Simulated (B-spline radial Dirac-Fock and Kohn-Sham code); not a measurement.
**Auger decay of the 4s hole in Th²⁺**

System: the Th²⁺ ion in the configuration [Rn] 5f1 6d1.

Method: a relativistic independent-particle model: LDA orbitals of the hole state, radiative multipoles to third order, Auger rates from the Coulomb interaction with a continuum orbital, Dirac-Fock energies. Computed with a radial B-spline solver. Kinetic energies are configuration averages from the vacuum level; the two-hole energies are estimated from single-hole states.

```
transition  kinetic energy (eV)  width (meV)  share (%)
   N1-N3O1                22.15          848        6.0
   N1-N2O4                25.98         1340        9.5
   N1-N2O5                32.95         2100       14.8
   N1-N3O2                85.17         1020        7.2
   N1-N2P3                110.1          218        1.5
   N1-N3O3                133.5          949        6.7
   N1-N3O4                229.6          828        5.8
   N1-N3O5                237.0         1040        7.3
   N1-N4O1                276.7          324        2.3
   N1-N5O1                314.5          452        3.2
   N1-N6N7                600.6          318        2.2
   N1-N7N7                610.9          276        1.9
   N1-N6O1                650.8          380        2.7
   N1-N7O1                660.1          493        3.5
   N1-N6O3                761.9          232        1.6
   N1-N7O3                771.3          242        1.7
```

Coster-Kronig rates are the weakest part of this model and often come out 1.5 to 2.5 times too large. The listed channels hold 78 % of the non-radiative rate. Summed by principal shells, of 14.2 eV in all: NNO 79.2 %, NNP 10.1 %, NNN 8.0 %, NOO 2.2 %, NOP 0.5 %.
